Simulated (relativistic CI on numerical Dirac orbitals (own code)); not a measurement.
Sensitivity of the levels of At II to α and to the nuclear radius

These numbers are calculated, not measured: Dirac-Coulomb-Breit CI, orbitals from a KLI potential per configuration, valence Slater integrals scaled by 0.85, P86 correlation energy added to each configuration, derivatives by finite differences, QED left out (own radial code, finite nucleus).

CI space (outside the closed core [Xe] 4f14 5d10): 6s2 6p4, 6s2 6p3 6d, 6s 6p5, 6s2 6p3 7s, 6s2 6p3 7p, 6p6, 6s2 6p3 7d. The list is cut by size and lacks configurations that can hold low levels.

With x = (α/α₀)² − 1 an excitation energy changes as ω = ω₀ + qx; K = 2q/ω₀ is the relative enhancement. Terms are leading LS components, so labels can repeat. The field-shift factor is F = δν/δ⟨r²⟩ for the transition from the lowest level.

Lowest level 6s2 6p4 3P_2.

```tsv
Level	ω₀ (cm⁻¹)	q (cm⁻¹)	K	F (GHz/fm²)
6s2 6p4 3P_0	8615.6	2481	0.576	-2.58
6s2 6p4 3P_1	24483.8	37300	3.05	-11.2
6s2 6p4 1D_2	30863.9	36350	2.36	-10.6
6s2 6p4 1S_0	59743.1	75260	2.52	-25.9
6s2 6p3 7s 5S°_2	70820.9	-15920	-0.45	50
6s2 6p3 7s 3S°_1	73195.0	-16530	-0.452	46.2
6s2 6p3 6d 3D°_2	80912.1	-3151	-0.0779	17.8
6s2 6p3 6d 5D°_3	81646.2	-1275	-0.0312	17.3
6s2 6p3 6d 5D°_4	82166.3	-1630	-0.0397	17.7
6s2 6p3 6d 5D°_1	82276.9	349.3	0.00849	14.2
6s2 6p3 6d 5D°_0	82674.2	-93.14	-0.00225	16.6
6s2 6p3 6d 3D°_2	83681.2	481.6	0.0115	9
6s2 6p3 7p 5P_1	88671.0	-12700	-0.286	24.4
```

Correlation outside the listed configurations is missing or only estimated: errors of thousands of cm⁻¹ between configurations and terms are usual at this charge. Rates and lifetimes follow the computed energies and can be off by large factors. The fine structure of a lone outer electron comes out too small, for d and f at times inverted, and misplaced configurations move strength between like terms.
